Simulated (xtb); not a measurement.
xtb was given this input:
```
$ xtb mol.xyz --gfn 2 --chrg 1 --opt vtight --json

# file mol.xyz
4

S      2.00657598    -0.17218302    -0.08330846
C      0.49803698     0.04541426    -0.19468006
S     -1.04676454     0.39661678    -0.39573105
H     -1.43982469    -0.29194744     0.67570113
```

Question: What does this run give for the HOMO-LUMO gap, total energy at the end of the optimisation?

Answer: 
```
Property                                         Result
-------------------------------------------  ----------
HOMO-LUMO gap                                   2.33 eV
total energy at the end of the optimisation  -8.6141 Eh
```
